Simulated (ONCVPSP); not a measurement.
# Plane-wave convergence, ONCV potential for palladium (Pd)

```
Element                 : Pd (Z = 46)
Generator               : ONCVPSP 4.0.1
Type                    : optimised norm-conserving Vanderbilt (ONCV)
Functional              : PBEsol
Relativity              : scalar-relativistic
Frozen core             : [Ar] 3d10
Valence charge          : 18
Reference configuration : 4s2 4p6 4d9 (charge +1)
Partial waves           : 4s: rc 1.60 bohr, ncon 4, nbas 8, qcut 8.9 1/bohr, 2 projectors, debl 0.6 Ha; 4p: rc 1.75 bohr, ncon 4, nbas 8, qcut 9.2 1/bohr, 2 projectors, debl 1.5 Ha; 4d: rc 1.90 bohr, ncon 4, nbas 8, qcut 9.3 1/bohr, 2 projectors, debl 0.4 Ha; f scattering state at 0.03 Ha: rc 1.65 bohr, ncon 4, nbas 7, qcut 7 1/bohr, 2 projectors, debl 3 Ha
Local potential         : polynomial inside 1.60 bohr (lpopt 3, dvloc0 0 Ha)
Core correction         : Teter function fitted to the true core (icmod 2), fcfact 0.75
```

In the s channel the program set the typed energies aside and used -3.550, 0.250 Ha. In the p channel the program set the typed energies aside and used -2.294, 0.250 Ha. In the d channel the program set the typed energies aside and used -0.537, 0.250 Ha.

Q: For each optimised wave give the share of its norm inside rc, the residual kinetic energy above qcut (Ha) and the cutoffs (Ha) for errors of 10, 1, 0.1 and 0.01 mHa per electron.

A:

```json
{"wave": "4s", "norm inside rc": "0.963", "residual KE": "1.1e-07", "10 mHa": "19.0", "1 mHa": "25.1", "0.1 mHa": "29.8", "0.01 mHa": "33.5"}
{"wave": "s projector 2", "norm inside rc": "0.051", "residual KE": "2.1e-07", "10 mHa": "13.7", "1 mHa": "22.7", "0.1 mHa": "28.7", "0.01 mHa": "33.4"}
{"wave": "4p", "norm inside rc": "0.953", "residual KE": "8.5e-09", "10 mHa": "14.4", "1 mHa": "18.6", "0.1 mHa": "22.1", "0.01 mHa": "25.1"}
{"wave": "p projector 2", "norm inside rc": "0.045", "residual KE": "1.4e-08", "10 mHa": "10.1", "1 mHa": "14.2", "0.1 mHa": "17.7", "0.01 mHa": "22.9"}
{"wave": "4d", "norm inside rc": "0.788", "residual KE": "1.4e-08", "10 mHa": "21.0", "1 mHa": "26.6", "0.1 mHa": "31.4", "0.01 mHa": "35.2"}
{"wave": "d projector 2", "norm inside rc": "0.097", "residual KE": "8.0e-09", "10 mHa": "17.7", "1 mHa": "24.2", "0.1 mHa": "29.6", "0.01 mHa": "34.0"}
{"wave": "f projector 1", "norm inside rc": "0.000", "residual KE": "1.6e-06", "10 mHa": "0.5", "1 mHa": "2.5", "0.1 mHa": "11.4", "0.01 mHa": "19.4"}
{"wave": "f projector 2", "norm inside rc": "0.160", "residual KE": "3.5e-02", "10 mHa": "29.5", "1 mHa": "79.1", "0.1 mHa": "94.3", "0.01 mHa": "104.2"}
```

The occupied waves need 27 Ha and 31 Ha for 1 and 0.1 mHa. Rows with under 1 % of the norm inside rc give no meaningful cutoff. The cutoffs count occupied waves only; projector 2 of the f channel, the hardest unoccupied one, needs 79 Ha at the loose tolerance.

Run time: the ONCVPSP run behind this needed 3.7 s of wall time on one thread (processor not recorded).
